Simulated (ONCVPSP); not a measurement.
# uranium (U): variants of one ONCV potential

Base potential:

| Property | Result |
| --- | --- |
| Element | uranium (U) |
| Generator | ONCVPSP 4.0.1 |
| Type | optimised norm-conserving Vanderbilt (ONCV) |
| Functional | LDA (Perdew-Wang 92) |
| Relativity | scalar-relativistic |
| Frozen core | [Xe] 4f14 |
| Valence charge | 24 |
| Reference configuration | 5d10 5f2.5 6s2 6p6 6d1.5 7s2 |
| Partial waves | 6s+7s: rc 2.65 bohr, ncon 4, nbas 8, qcut 5.5 1/bohr, 2 projectors; 6p: rc 2.70 bohr, ncon 4, nbas 9, qcut 5.7 1/bohr, 2 projectors, debl 1.3 Ha; 5d+6d: rc 1.55 bohr, ncon 4, nbas 8, qcut 12.2 1/bohr, 3 projectors, debl 2.3 Ha; 5f: rc 1.25 bohr, ncon 4, nbas 9, qcut 9.3 1/bohr, 3 projectors, debl 0.6 Ha |
| Local potential | polynomial inside 1.05 bohr (lpopt 5, dvloc0 0 Ha) |
| Core correction | polynomial model core, fcfact 0.55 |

All-electron outer shells of the reference configuration (LDA (PZ), scalar-relativistic, ld1.x):

```csv
shell,level (eV),outermost node (bohr),outermost maximum (bohr)
5p,-209.37,0.41,0.71
5d,-101.09,0.43,0.80
6s,-49.47,0.78,1.34
6p,-24.40,0.88,1.59
5f,-4.96,0.44,1.05
7s,-4.59,1.74,3.42
6d,-2.86,1.07,2.35
```

Cutoffs, loose and tight: the cutoffs (Ha) at which the residual kinetic energy of the hardest occupied pseudo-wave falls to 1 and 0.1 mHa per electron. They do not see the model core or the augmentation charge, which bear on the density cutoff. Test errors are all-electron minus pseudo excitation energies from the reference, over the configurations 5d10 5f3 6s2 6p6 6d1 7s2; 5d10 5f3 6s2 6p6 6d1 7s1; 5d10 5f3 6s2 6p6 6d1 7s0; 5d10 5f3 6s2 6p6 6d0 7s2. A dash means not determined; rows that change the core or the reference have their own tests.

A true bound ghost makes a file unfit for plane-wave use even where its test errors are small: the radial tests pick states by their node count and pass the ghost by.

| change | outcome | cutoff, loose | cutoff, tight | bound ghosts | GHOST(+) flags above zero | largest test error (meV) |
| --- | --- | --- | --- | --- | --- | --- |
| base | generated | 69 Ha | 211 Ha | s, p | f | -24 |
| all radii but the core radius scaled by about 0.79 (s 2.10, p 2.14, d 1.22, f 0.98 bohr); local potential polynomial inside 0.84 bohr (lpopt 5, dvloc0 0 Ha) | generated | 308 Ha | 365 Ha | s, p, f | s | -32 |
| all radii but the core radius scaled by about 0.84 (s 2.24, p 2.28, d 1.30, f 1.06 bohr); local potential polynomial inside 0.88 bohr (lpopt 5, dvloc0 0 Ha) | generated | 214 Ha | 307 Ha | s, p, f | s | -28 |
| all radii but the core radius scaled by about 0.93 (s 2.46, p 2.50, d 1.44, f 1.16 bohr); local potential polynomial inside 0.98 bohr (lpopt 5, dvloc0 0 Ha) | generated | 119 Ha | 250 Ha | s, p, f | s, f | -25 |
| all radii but the core radius scaled by about 1.07 (s 2.84, p 2.90, d 1.66, f 1.34 bohr); local potential polynomial inside 1.12 bohr (lpopt 5, dvloc0 0 Ha) | generated | 45 Ha | 172 Ha | s, p, f | none | -22 |
| all radii but the core radius scaled by about 1.26 (s 3.34, p 3.40, d 1.94, f 1.58 bohr); local potential polynomial inside 1.32 bohr (lpopt 5, dvloc0 0 Ha) | failed: ERROR pspot: first pseudo wave function has node, program will stop | – | – | – | – | – |
| all radii but the core radius scaled by about 1.33 (s 3.52, p 3.58, d 2.06, f 1.66 bohr); local potential polynomial inside 1.40 bohr (lpopt 5, dvloc0 0 Ha) | failed: ERROR pspot: first pseudo wave function has node, program will stop | – | – | – | – | – |

Problem. What comes out with this change to the base: all radii but the core radius scaled by about 1.15 (s 3.04, p 3.10, d 1.78, f 1.44 bohr); local potential polynomial inside 1.20 bohr (lpopt 5, dvloc0 0 Ha)?

Solution. outcome: generated; cutoff, loose: 41 Ha; cutoff, tight: 105 Ha; bound ghosts: s, p, f; GHOST(+) flags above zero: none; largest test error (meV): -26.

Reading the sweep of the scale of all radii but the core radius (base = 1) (base included, trends over the rows without a ghost): Bound ghosts are found at 0.79, 0.84, 0.93, 1, 1.07, 1.15. Every judged row has one, so this setting neither creates nor removes them. The generation fails at 1.26, 1.33.

Timing: 8 timed runs behind this (2 unconverged or failed) lasted 1.9 to 14 s of wall time each (median 12 s), on one thread (processor not recorded).
